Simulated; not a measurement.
Kr2+, configuration [Ar] 3d10 4s2 4p4. Method: scalar-relativistic Kohn-Sham, LDA (Slater exchange, Perdew-Zunger correlation), spin-polarised, spherical densities, point nucleus; open shells are filled with parallel spins first; computed with a radial shooting solver on a logarithmic mesh with Libxc functionals.

Local quantities along the radius. ELF = 1/(1 + alpha^2) is the electron localisation function; alpha = (tau - tau_W)/tau_unif compares the Pauli kinetic energy density with that of the uniform gas (summed over spins); s = |grad rho|/(2 (3 pi^2)^(1/3) rho^(4/3)) is the reduced gradient; r v_xc is r times the local exchange-correlation potential of spin up (hartree bohr); -r V(r) is the screened charge that the Kohn-Sham potential of spin up presents (atomic units). tau is taken from the large components.

r (bohr)    ELF    alpha       s   r v_xc  -r V(r)
0.003793  1.000  0.02232  0.4781  -0.1150    35.41
0.005058  0.999  0.02495  0.4705  -0.1478    35.22
0.006747  0.999  0.02929  0.4728  -0.1881    34.95
0.008998  0.999  0.03656  0.4854  -0.2362    34.61
0.012     0.998  0.04940  0.5100  -0.2914    34.15
0.01601   0.995  0.07389  0.5494  -0.3513    33.56
0.02118   0.985   0.1235  0.6051  -0.4094    32.83
0.02825   0.944   0.2427  0.6793  -0.4625    31.88
0.03768   0.773   0.5422  0.7464  -0.5026    30.71
0.05025   0.427    1.158  0.7088  -0.5344    29.29
0.06702   0.301    1.522  0.4706  -0.5861    27.58
0.08939   0.504   0.9910  0.2934  -0.6846    25.58
0.1192    0.750   0.5766  0.3502  -0.7989    23.28
0.1578    0.759   0.5642  0.5108  -0.8635    20.80
0.2104    0.436    1.137  0.6207  -0.8605    18.05
0.2806    0.270    1.646  0.3422  -0.8932    15.15
0.3743    0.607   0.8048  0.2252   -1.046    12.24
0.4992    0.777   0.5352  0.4107   -1.150    9.524
0.6658    0.656   0.7242  0.6912   -1.089    7.305
0.881     0.273    1.630  0.8741  -0.9454    5.686
1.175     0.314    1.478  0.5614  -0.9252    4.506
1.567     0.768   0.5489  0.6405  -0.9749    3.684
2.09      0.793   0.5105   1.149  -0.8955    3.109
2.788     0.484    1.032   2.347  -0.6735    2.711
3.718     0.070    3.643   5.911  -0.3995    2.403
4.92      0.002    22.63   19.39  -0.1807    2.181

On this mesh the ELF has minima near r = 0.067, 0.28, 1.0 bohr, which separate the shells, and maxima near 0.14 (0.79), 0.50 (0.78), 1.8 (0.82).

Time and hardware: the calculation behind this took 0.24 s of wall time on one thread (processor not recorded).
